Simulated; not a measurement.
Input (SVWN5/def2-TZVP):

Input:
```yaml
crystal:
  periodic: [false, false, false]
  atoms:
    - {symbol: S, position_ang: [0.00303761, -0.00614235, 0.36569188]}
    - {symbol: O, position_ang: [0.01672100, 1.24449272, -0.34505602]}
    - {symbol: O, position_ang: [-0.02279623, -1.23220801, -0.38632774]}
basis:
  gaussian:
    orbitals: def2-TZVP
hamiltonian:
  xc: {name: SVWN5}
relax: {f_tol: 0.003, max_steps: 100}
```

End of the output:

```
reference -14865.82344467 eV, -546.3089351745 hartree; 16, 16 occupied and 83, 83 virtual orbitals, 563 factors
relax step   2: F+E_penalty+E_count = -14865.82342461 eV  Δ(F+E_penalty+E_count) = -4.799e-4 eV  max|allowed force component| = 1.154e-1 eV/Å  Δτ_max = 0.0013 Å  (31 SCF iters, accepted)
these checks for a lower state are left out or cut short: starts, cluster_reference, orbital_swaps, neighbouring_geometries, increment
integrals: 0.02 GiB planned
563 factors; their error is unknown
mean field: 0.20 GiB planned
mean field evaluation 32: about -14865.8236 eV, gradient 1.5e-5 eV
mean field -14865.82363526 eV, -546.3089421787 hartree, gradient 1.5e-5 eV, S^2 0.000000; 0 other end points of the search recorded, 0 dependent functions left out
the calculation of the forces begins
reference -14865.82365533 eV, -546.3089429163 hartree; 16, 16 occupied and 83, 83 virtual orbitals, 563 factors
relax step   3: F+E_penalty+E_count = -14865.82363526 eV  Δ(F+E_penalty+E_count) = -2.107e-4 eV  max|allowed force component| = 4.924e-3 eV/Å  Δτ_max = 0.0016 Å  (29 SCF iters, accepted)
these checks for a lower state are left out or cut short: starts, cluster_reference, orbital_swaps, neighbouring_geometries, increment
integrals: 0.02 GiB planned
563 factors; their error is unknown
mean field: 0.20 GiB planned
mean field -14865.82363577 eV, -546.3089421972 hartree, gradient 2.6e-5 eV, S^2 0.000000; 0 other end points of the search recorded, 0 dependent functions left out
the calculation of the forces begins
reference -14865.82365584 eV, -546.3089429348 hartree; 16, 16 occupied and 83, 83 virtual orbitals, 563 factors
relax step   4: F+E_penalty+E_count = -14865.82363577 eV  Δ(F+E_penalty+E_count) = -5.033e-7 eV  max|allowed force component| = 1.269e-3 eV/Å  Δτ_max = 0.0002 Å  (19 SCF iters, accepted)
integrals: 0.02 GiB planned
563 factors; their error is unknown
mean field: 0.20 GiB planned
mean field -14865.82363577 eV, -546.3089421972 hartree, gradient 2.6e-5 eV, S^2 0.000000; 1 other end points of the search recorded, 0 dependent functions left out
the calculation of the forces begins
reference -14865.82365584 eV, -546.3089429348 hartree; 16, 16 occupied and 83, 83 virtual orbitals, 563 factors
Total energy: -14865.82365584 eV, -546.3089429348 hartree
Atom 0 at     0.003048    -0.006163     0.366941 Å, force    -0.000011     0.000021    -0.001269 eV/Å
Atom 1 at     0.016760     1.247245    -0.345635 Å, force     0.000011     0.000334     0.000640 eV/Å
Atom 2 at    -0.022845    -1.234939    -0.386998 Å, force    -0.000000    -0.000356     0.000629 eV/Å
Dipole moment:     0.002801    -0.005665     0.337265 e Å
```
